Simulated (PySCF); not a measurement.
Geometries of 3 isomers of C5H9NO, from PBE0-D3(BJ)/def2-SVP geometry optimisation, gas phase in PySCF. One conformer each, no zero-point energy, no frequencies.

Question: Which isomer lies lowest at this level?
A.
```xyz
16
angstrom
C      2.143   -0.067    0.290
N      0.724   -0.095    0.104
C      0.022    0.843   -0.737
C     -1.394    0.259   -0.812
C     -1.527   -0.534    0.483
C     -0.096   -0.895    0.851
O      0.269   -1.709    1.670
H      2.481    0.904    0.694
H      2.677   -0.250   -0.657
H      2.398   -0.859    1.008
H      0.029    1.859   -0.292
H      0.500    0.922   -1.728
H     -1.465   -0.419   -1.676
H     -2.160    1.036   -0.938
H     -1.936    0.072    1.309
H     -2.145   -1.439    0.412
```
B.
```xyz
16
angstrom
C     -0.123   -0.972    1.474
C     -0.039   -0.135    0.196
C     -0.109    1.357    0.526
C     -1.164   -0.518   -0.764
N      1.215   -0.412   -0.468
C      2.408   -0.395   -0.361
O      3.580   -0.421   -0.366
H     -0.022   -2.042    1.242
H     -1.092   -0.815    1.973
H      0.676   -0.692    2.177
H     -1.065    1.597    1.015
H      0.708    1.644    1.206
H     -0.026    1.960   -0.389
H     -1.117   -1.590   -1.006
H     -1.078    0.049   -1.702
H     -2.144   -0.303   -0.312
```
C.
```xyz
16
angstrom
O      2.935    1.315    0.222
C      2.393    0.261   -0.028
N      1.063    0.039    0.056
C      0.132    1.083    0.456
C     -1.228    0.490    0.100
C     -1.008   -1.011    0.276
C      0.403   -1.215   -0.269
H      2.955   -0.648   -0.358
H      0.222    1.284    1.539
H      0.363    2.025   -0.063
H     -2.043    0.888    0.722
H     -1.475    0.714   -0.951
H     -1.039   -1.275    1.346
H     -1.756   -1.630   -0.240
H      0.382   -1.386   -1.361
H      0.919   -2.074    0.191
```

Answer: A. That is `CN1CCCC1=O` (N-methylpyrrolidin-2-one), 8.1 kcal/mol below the next.

```
       SMILES                          atoms numbered as above      E (Eh)  relative (kcal/mol)  relative (kJ/mol)  dipole (D)
   CN1CCCC1=O   [CH3:1][N:2]1[CH2:3][CH2:4][CH2:5][C:6]1=[O:7]  -325.34900                  0.0                0.0        3.72
   O=CN1CCCC1  [O:1]=[CH:2][N:3]1[CH2:4][CH2:5][CH2:6][CH2:7]1  -325.33608                  8.1               33.9        4.25
CC(C)(C)N=C=O  [CH3:1][C:2]([CH3:3])([CH3:4])[N:5]=[C:6]=[O:7]  -325.33453                  9.1               38.0        3.12
```

As drawn, the lowest has a C(=O)–N unit, which the highest lacks; the highest has cumulated double bonds and a C=N bond, which the lowest lacks.

Run times: 3 timed runs behind this (PBE0-D3(BJ)/def2-SVP geometry optimisation; inputs of 16 atoms) needed 24 to 50 s of wall time each, on one thread of Arm Neoverse V1 (where recorded). Some hosts were shared with other jobs, which can slow a run.
